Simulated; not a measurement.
Input (B3LYP/def2-TZVPD):

Input:
```yaml
crystal:
  periodic: [false, false, false]
  atoms:
    - {symbol: Si, position_ang: [2.20449668, 0.22412490, 0.05261969]}
    - {symbol: C, position_ang: [0.33264294, 0.21072092, 0.07134900]}
    - {symbol: N, position_ang: [-0.39688624, 1.23114657, 0.44628403]}
    - {symbol: C, position_ang: [-1.73269111, 0.96065833, 0.36612417]}
    - {symbol: C, position_ang: [-2.05257810, -0.29002441, -0.07815081]}
    - {symbol: S, position_ang: [-0.62241647, -1.16845932, -0.41099914]}
    - {symbol: H, position_ang: [2.71847024, 0.46701343, 1.41744631]}
    - {symbol: H, position_ang: [2.68985890, 1.28272279, -0.85826416]}
    - {symbol: H, position_ang: [2.65982535, -1.10007151, -0.42775204]}
    - {symbol: H, position_ang: [-2.44773688, 1.72004105, 0.64730845]}
    - {symbol: H, position_ang: [-3.03074627, -0.71826025, -0.21935036]}
basis:
  gaussian:
    orbitals: def2-TZVPD
hamiltonian:
  xc: {name: B3LYP}
total_charge: 1
magnetization: {spin_polarized: true, initial_magnetization: 1}
```

Output:

```
Functional definition: B3LYP
integrals: 0.29 GiB planned
1541 factors; their error is unknown
0.47 GiB of the device are held for the grids
1.95 GiB of device memory are held for the factors and their scratch space
mean field: 2.23 GiB planned
mean field evaluation 1: about -23364.9476 eV, gradient 6.9e1 eV
mean field evaluation 2: about -23198.4761 eV, gradient 1.7e2 eV
mean field evaluation 4: about -23376.7657 eV, gradient 5.0e1 eV
mean field evaluation 8: about -23389.1309 eV, gradient 9.7e-1 eV
mean field evaluation 16: about -23389.1514 eV, gradient 1.3e-2 eV
mean field evaluation 32: about -23386.7236 eV, gradient 2.0e1 eV
mean field -23389.15136266 eV, -859.5354588416 hartree, gradient 1.3e-5 eV, S^2 0.759670; 6 other end points of the search recorded, 0 dependent functions left out
reference -23389.15167065 eV, -859.5354701599 hartree; 30, 29 occupied and 252, 253 virtual orbitals, 1541 factors
Total energy: -23389.15167065 eV, -859.5354701599 hartree
```

This state (charge 1, doublet) is run at the relaxed geometry of the species with charge 0 and multiplicity 1.
